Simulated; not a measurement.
Born–Oppenheimer molecular dynamics of C2H9BS (13 atoms, charge 0, multiplicity 1). It starts at the highest image of a converged band, a first-order saddle point between two minima.

All numbers below come from an electronic-structure code, RKS PBE0-D4/def2-SVP.

```
ensemble                      : NVE (velocity Verlet)
time step                     : 0.5 fs
steps asked                   : 200
starting velocities drawn for : 100 K
seed                          : 2606
```

First frame:

```xyz
13
Properties=species:S:1:pos:R:3
B 0.060 -0.020 -0.244
S 1.866 0.823 0.450
C -1.177 0.788 0.335
C 0.230 -1.589 -0.069
H 1.131 0.664 -0.937
H 0.222 0.281 -1.500
H 1.421 2.092 0.571
H -1.148 1.869 0.123
H -2.114 0.399 -0.098
H -1.248 0.661 1.428
H 0.190 -1.866 0.997
H -0.600 -2.112 -0.574
H 1.167 -1.991 -0.483
```

(1) What does the run give?

(2) What happens to the structure?

(3) How do temperature and energy run in time?

Results:

(1) All steps were run.

| Quantity | Value |
| --- | --- |
| steps done | 200 |
| time covered | 100 fs |
| mean temperature over the second half | 206 K |
| spread of the potential energy over the second half | 3.3 meV per atom |
| mean potential energy of the second half above the start | -11.6 meV per atom |

The conserved energy stayed within 0.047 meV per atom of its start (net change 0.034 meV per atom), so the integration is sound. The kinetic energy rose, since the run started high on the potential surface and went downhill. It ends in pieces (C2H7B + H2S), so much of that is their flight and rotation, not heat. A run of 0.1 ps of so small a system gives no equilibrium averages. The orbitals stay closed-shell, which can raise the energy where a bond breaks towards radicals; this wasn't checked here.

(2) Between its relaxed ends the band would form B1–H6, S2–H5 and break H5–H6. These pairs go: B1–H6 1.30 → 1.24 Å, S2–H5 1.58 → 1.37 Å, H5–H6 1.14 → 4.82 Å. In the last frame they stand as after the step (other bonds may differ from the relaxed reactants and products). Also parted: B1–S2 2.11 → 3.25 Å. It ends as C2H7B + H2S. Pairs count as bonded within 1.25 times the sum of covalent radii (0.12 Å more for H–H). This is one draw of velocities; another would differ in detail.

(3) 
```
time (fs)  T (K)  potential energy less start (eV)  conserved less start (meV/atom)
        0    100                             0.000                             0.00
        5     47                             0.076                             0.02
       10     46                             0.077                             0.02
       15     81                             0.027                             0.03
       20    109                            -0.013                             0.03
       25    139                            -0.055                             0.03
       30    174                            -0.105                             0.03
       35    255                            -0.220                             0.03
       40    329                            -0.326                             0.03
       45    345                            -0.349                             0.03
       50    264                            -0.233                             0.04
       55    245                            -0.205                             0.03
       60    245                            -0.205                             0.02
       65    219                            -0.169                             0.02
       70    199                            -0.140                             0.02
       75    175                            -0.106                             0.03
       80    167                            -0.096                             0.02
       85    176                            -0.108                             0.02
       90    218                            -0.168                             0.01
       95    219                            -0.170                             0.02
      100    169                            -0.097                             0.03
```

Time of the run: 5.1 min on 2 threads of Intel(R) Xeon(R) 6975P-C (Granite Rapids) (shared host), peak memory 0.24 GiB.
